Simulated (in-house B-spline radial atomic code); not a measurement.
## Removing one electron from No¹⁰⁰⁺

Closed shell 1s2. Computed with an all-electron radial atomic-structure program (B-spline basis): Koopmans values of Dirac-Hartree-Fock plus a diagonal self-energy, in second order or with its direct term screened (direct RPA, with the hole-particle interaction, or full time-dependent Hartree-Fock), linearised in energy; no-pair Dirac-Coulomb Hamiltonian, finite nucleus. Shifts add to the Koopmans value (the ΔSCF shift is orbital relaxation alone); the final value takes TDHF screening with Breit and QED.

Command:
```bash
python run_mb.py task.json out
```
Settings (nuclear radius in fm, box in bohr, cutoff in hartree):
```
basis_form          2
Z                   102
core_configuration  1s2
rms_radius          5.89892
mass_number         259
speed_of_light      137.036
box_radius          1.576
lmax                7
intervals           54
virtual_cutoff      41616.0
```

Time taken, with all properties: 0.5 s on 1 thread of Intel(R) Xeon(R) Platinum 8488C, on a shared host.

Energies in eV:

| subshell | Koopmans | ΔSCF shift | second order | direct RPA | hole-particle | TDHF | Breit + QED | final |
| --- | --- | --- | --- | --- | --- | --- | --- | --- |
| 1s1/2 | 166905.84 | -2.936 | ? | ? | ? | ? | ? | ? |

(1) What does the self-energy do to 1s1/2?

Answers

(1) It shifts the removal energy by -1.337 eV in second order, -1.290 with direct RPA, -1.339 with the hole-particle term and -1.349 with TDHF screening (quasi-particle weight 1.000); Breit and QED add -854.108 eV. The final value is 166050.39 eV, against 166050 ± 7 eV (NIST, tabulated theory). Recoil and two-electron QED terms are left out.
